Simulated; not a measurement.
Reactions of AlBrFH2N, SMILES `[NH2][Al]([F])[Br]`.

Gas-phase electronic energies from the program, PBE0-D4/def2-TZVP geometries. CBS: MP2 limit from def2 TZ/QZ plus the TZ coupled-cluster correction, frozen cores. This one scheme is used for every species. Functionals use def2-TZVPP. B3LYP here is the variant with VWN-RPA as its local correlation; programs differ in this. Elements past krypton have def2 core potentials. For Br, Sn, Te outer-core shells are correlated without core-valence functions, which leaves a few kJ/mol of doubt a bond. Scalar relativity is left out up to krypton. One conformer a species, not always the lowest.

```csv
reaction,HF/CBS(def2) (kJ/mol),B2PLYP (kJ/mol),PBE-D4 (kJ/mol),B3LYP-D4 (kJ/mol)
`[NH2][Al]([F])[Br]` + `C[S][SnH]([CH3])[F]` → `C[S][Al]([NH2])[F]` + `[CH3][SnH]([F])[Br]`,6,10,9,10
`[NH2][Al]([F])[Br]` + CH₃NH₂ → `C[NH][Al]([F])[Br]` + NH₃,6,1,-1,0
`[NH2][Al]([F])[Br]` + `O[Si]O[SiH3]` → `[NH2][Al]([F])[O][SiH3]` + `O[Si]Br`,24,18,15,16
`[NH2][Al]([F])[Br]` + PH₃ → `[NH2][Al]([F])[PH2]` + HBr,134,115,99,112
`[NH2][Al]([F])[Br]` + `C[S][Zn][Br]` → `[NH2][Al]([Br])[Br]` + `C[S][Zn][F]`,112,100,89,98
`[NH2][Al]([F])[Br]` + `[TeH][SiH]1CO1` → `[NH2][Al]([F])[TeH]` + `Br[SiH]1CO1`,16,16,15,17
`[NH2][Al]([F])[Br]` + `BrBBr` → `[NH2][AlH][Br]` + `FB(Br)Br`,52,51,40,47
`[NH2][Al]([F])[Br]` + HCl → `[NH2][Al]([F])[Cl]` + HBr,-1,-2,-1,-2
```

**Question.** Give the CCSD(T)/CBS values in the same order. (Best estimate.)

**Answer.** The program gave: 13, 0, 21, 113, 99, 16, 56, 0 kJ/mol.

Largest T1 diagnostic: 0.015, for `C[S][Zn][F]`.

Wall times of runs on species here (2 to 12 atoms): PBE-D4/def2-TZVPP single point (24 runs), 0.25 to 11 s each on 2 to 4 threads, plus one NVIDIA H100 GPU for one of the runs; PBE0-D4/def2-TZVP vibrational analysis (22 runs), 1.5 s to 3.2 min each on 2 to 4 threads, plus one NVIDIA H100 GPU for one of the runs. They ran on various AMD EPYC, Arm Neoverse and Intel Xeon processors (where recorded). Some hosts and some GPUs were shared with other jobs. The program was a development build.
